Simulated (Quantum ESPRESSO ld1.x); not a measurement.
Species: Md+. Configuration: [Rn] 5f12 7s1 7p1 (not the ground configuration).

Method: scalar-relativistic Kohn-Sham, LDA (Slater exchange, Perdew-Zunger correlation), spin-polarised, spherical densities, point nucleus; open shells are filled with parallel spins first; computed with ld1.x of Quantum ESPRESSO 7.5.

Energy parts (hartree):
| part | energy |
|---|---|
| total | -35636.225 |
| kinetic | 44054.448 |
| electron-nucleus | -92175.635 |
| Hartree | 13028.918 |
| exchange-correlation | -543.956 |

Orbitals (lengths in bohr, moments of r in powers of bohr):
orbital  occ.  eigenvalue (hartree)       <r^4>   <1/r>      <r^2>
1s up       1              -5387.50   1.161e-07   148.0  0.0001978
1s down     1              -5387.50   1.161e-07   148.0  0.0001978
2s up       1              -1045.76  0.00001514   34.88   0.002920
2s down     1              -1045.76  0.00001514   34.88   0.002920
2p up       3              -834.417  0.00001548   27.26   0.002776
2p down     3              -834.416  0.00001548   27.26   0.002776
3s up       1              -271.975   0.0005336   12.69    0.01878
3s down     1              -271.964   0.0005335   12.69    0.01878
3p up       3              -214.630   0.0006946   10.60    0.02107
3p down     3              -214.618   0.0006946   10.60    0.02107
3d up       5              -172.425   0.0005443   9.711    0.01771
3d down     5              -172.416   0.0005443   9.711    0.01771
4s up       1              -73.2378     0.01031   5.562    0.08503
4s down     1              -73.2293     0.01031   5.562    0.08503
4p up       3              -54.6122     0.01522   4.737     0.1025
4p down     3              -54.6043     0.01522   4.737     0.1025
4d up       5              -38.5431     0.01865   4.271     0.1107
4d down     5              -38.5344     0.01863   4.271     0.1107
4f up       7              -22.3852     0.01869   3.932     0.1041
4f down     7              -22.3734     0.01867   3.932     0.1041
5s up       1              -17.3449      0.1651   2.584     0.3441
5s down     1              -17.3121      0.1648   2.586     0.3438
5p up       3              -11.3387      0.2849   2.181     0.4478
5p down     3              -11.2988      0.2843   2.182     0.4474
5d up       5              -5.79863      0.5435   1.834     0.6020
5d down     5              -5.75412      0.5432   1.835     0.6016
6s up       1              -2.83411       3.888   1.099      1.643
6s down     1              -2.79571       3.913   1.096      1.649
6p up       3              -1.43474       10.83  0.8401      2.676
6p down     3              -1.40329       10.76  0.8388      2.673
5f up       7              -0.76712       3.655   1.282      1.315
5f down     5              -0.72377       3.691   1.279      1.323
7s up       1              -0.47813       186.0  0.3943      11.24
7s down     0              -0.42932       189.9  0.3978      11.24
7p up       1              -0.26801       630.5  0.2872      20.73
7p down     0              -0.22165       806.9  0.2749      23.02

The highest occupied level is 7p up at -7.293 eV. The configuration is held as typed, so some empty levels lie below it. Spin moment in Bohr magnetons: 4. Summed over all electrons, <r^2> = 80.24 bohr^2, which gives a Langevin (diamagnetic) susceptibility term of -63.5 x 10^-6 cm^3/mol.

Cost: the calculation behind this took 1.1 s (wall time) on one thread (processor not recorded).
